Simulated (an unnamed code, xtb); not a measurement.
One start relaxed at several levels (xtb for GFN2-xTB, else the unnamed code in def2-TZVP; the unnamed code runs unrestricted): TiF3 (intended: SMILES [F][Ti]([F])[F]), positions of Ti1 and F4 exchanged.

```xyz
4

Ti     0.7371     1.3331    -0.7438
F      0.9481    -1.1724     0.7734
F     -1.6839    -0.1611    -0.0334
F     -0.0013     0.0004     0.0038
```
Charge 0, spin multiplicity 2.

Bonds are judged by distance (1.2 times the sum of covalent radii, 1.32 for bridging hydrogen, 1.5 where pieces are held stiffly; atoms across a flat four-ring of two O, N, S or halogen bridges, and doubly bridged s-block atoms, are not joined).

The multiplicity alone is fixed; the levels may sit in different spatial states.

| level | first stationary point | lowering from it (kcal/mol) | final structure | point group | F–Ti bonds (Å) | lowest mode (cm⁻¹) | rough cost (core-s, shared machine) |
|---|---|---|---|---|---|---|---|
| GFN2-xTB | minimum | 0.0 | same bonds | D3h | 1.693 | 153 | - |
| PBE | minimum | 0.0 | same bonds | D3h | 1.779 | 90 | 400 |
| PBE0 | minimum | 0.0 | same bonds | D3h | (withheld) | (withheld) | 700 |

**Question.** Estimate the withheld PBE0 entries.

**Answer.** 
- PBE0, F–Ti bonds (Å): 1.770
- PBE0, lowest mode (cm⁻¹): 105

The multiplicity was held at 2; other spin states were not compared, and one may lie lower.
GFN2-xTB: This xTB method has no spin polarisation; the multiplicity only sets the occupations.
PBE, PBE0: At the end point <S²> = 0.75.
